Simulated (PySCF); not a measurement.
One of the candidates below gave these computed data.

All candidates are C6H9N.

| technique | computed result |
| --- | --- |
| UV, first state | lowest singlet excitation: 4.23 eV (293 nm, f = 0.001) [TDDFT PBE0/def2-SVPD] |
| Polarisability | 95.6 au [PBE0/def2-SVPD] |
| Rotational structure | rotational constants A, B, C: 12.115, 1.013, 0.940 GHz [GFN2-xTB] |
| Triplet | lowest triplet excitation (Tamm–Dancoff): 2.60 eV [TDA PBE0/def2-SVPD] |
| UV, strongest line | among the 6 lowest singlet transitions: S2 at 4.75 eV (261 nm, f = 0.753) [TDDFT PBE0/def2-SVPD] |
| Dipole | 2.93 D [PBE0/def2-SVPD] |
| 1H NMR | chemical shifts (computed TMS as zero) by class: 11.49 (1 H), 9.19 (1 H), 7.21 (1 H), 7.02 (1 H), 6.40 (1 H), 6.05 (1 H), 2.05 (3 H) ppm [GIAO PBE0/pcSseg-1] |
| 13C NMR | chemical shifts (computed TMS as zero) by class: 168.0 (1 C), 141.1 (1 C), 139.6 (1 C), 139.1 (1 C), 129.7 (1 C), 16.6 (1 C) ppm [GIAO PBE0/pcSseg-1] |
| NMR, other nuclei | isotropic shieldings of nuclei other than C and H, by class: -109 (1 N) ppm [GIAO PBE0/pcSseg-1] |

The electronic properties come from PySCF, for the isolated species, density fitting. Levels stand in brackets. Isolated species at its GFN2-xTB geometry (one conformer only). Each NMR value is the plain mean over a class of atoms that symmetry, rotation or inversion makes alike.

Problem. Which candidate is it?
A. `C=CC(C)(C)C#N`
B. `[H]/N=C/C=C\C=C/C`
C. `N#CC1CCCC1`
D. `[H]/N=C/CC(=C)C=C`

Solution. B. It is `[H]/N=C/C=C\C=C/C`. Numbering: `[H]/[N:7]=[CH:6]/[CH:5]=[CH:4]\[CH:3]=[CH:2]/[CH3:1]`. Its formula, C6H9N, gives 3 degrees of unsaturation: 0 rings and 3 π bonds in the structure found. 6 carbons fall into 6 classes; from least to most shielded: imine carbon [C6] (168.0 ppm), alkene CH carbon [C2] (141.1 ppm), alkene CH carbon [C5] (139.6 ppm), alkene CH carbon [C4] (139.1 ppm), alkene CH carbon [C3] (129.7 ppm), allylic carbon [C1] (16.6 ppm). Hydrogen classes from least to most shielded: 1 H on an imine nitrogen, N7 (11.49 ppm), 1 H on an imine carbon, C6 (9.19 ppm), 1 H on an alkene CH carbon, C4 (7.21 ppm), 1 H on an alkene CH carbon, C3 (7.02 ppm), 1 H on an alkene CH carbon, C5 (6.40 ppm), 1 H on an alkene CH carbon, C2 (6.05 ppm), 3 H on an allylic carbon, C1 (2.05 ppm, a mean of values up to 0.6 ppm apart in this geometry). The other shieldings belong to: -109 ppm, imine nitrogen [N7]. S1 is mainly HOMO−1→LUMO (weight 0.96); the largest Löwdin shares of the orbital it empties are 0.61 on the imine nitrogen, 0.16 on the imine carbon, 0.08 on the N–H hydrogen and 0.06 on the hydrogen on a C=N carbon, of the orbital it fills 0.18 on the imine nitrogen, 0.18 on an alkene CH carbon and 0.15 on each of 2 atoms of one kind (alkene CH carbon). The optimised geometry has point group Cs and is an asymmetric top.

The others, at the same levels:
- `[H]/N=C/CC(=C)C=C` fails: its computed 13C shifts are 178.6 (1 C), 149.6 (1 C), 145.3 (1 C), 126.2 (1 C), 125.6 (1 C), 50.2 (1 C) ppm, 1H shifts are 10.92 (1 H), 8.14 (1 H), 6.61 (1 H), 6.16 (1 H), 5.54 (1 H), 5.45 (1 H), 5.37 (1 H), 3.33 (2 H) ppm and lowest singlet excitation is 5.06 eV (245 nm, f = 0.022) (against 4.23 eV).
- `C=CC(C)(C)C#N` fails: it has 5 carbon classes against 6; its computed 13C shifts are 149.0 (1 C), 127.9 (1 C), 123.6 (1 C), 35.6 (1 C), 30.9 (2 C) ppm, 1H shifts are 6.13 (1 H), 5.89 (1 H), 5.60 (1 H), 1.43 (6 H) ppm and rotational constant A is 2.859 GHz (against 12.115 GHz).
- `N#CC1CCCC1` fails: it has 4 carbon classes against 6; its computed 13C shifts are 129.7 (1 C), 36.2 (2 C), 31.1 (2 C), 25.4 (1 C) ppm, 1H shifts are 2.66 (1 H), 2.04 (2 H), 2.04 (2 H), 1.83 (2 H), 1.59 (2 H) ppm and rotational constant A is 5.318 GHz (against 12.115 GHz).

Each candidate is one conformer, not necessarily the lowest. The conformers computed, where there is a choice (atom-mapped SMILES and torsion angles):
- `[H]/[N:7]=[CH:6]/[CH:5]=[CH:4]\[CH:3]=[CH:2]/[CH3:1]`: C2–C3–C4–C5 180°, C4–C5–C6–N7 180°
- `[H]/[N:7]=[CH:6]/[CH2:5][C:3]([CH:2]=[CH2:1])=[CH2:4]`: C1–C2–C3–C4 175°, C2–C3–C5–C6 75°, C3–C5–C6–N7 -124°
- `[CH2:1]=[CH:2][C:3]([CH3:4])([CH3:5])[C:6]#[N:7]`: C1–C2–C3–C4 103°

The conformers of `N#CC1CCCC1` aren't listed.

Time and hardware: 8 timed runs behind this (inputs of 16 atoms) took 20 to 93 s of wall time each (median 39 s), on one thread of Arm Neoverse V2 (where recorded). Of these: PBE0/pcSseg-1 NMR shielding (4 runs), 20 to 70 s each; TDDFT PBE0/def2-SVPD (2 runs), 31 to 93 s each. Each time covers all that its run computed. Some hosts were shared, so the times are rough.
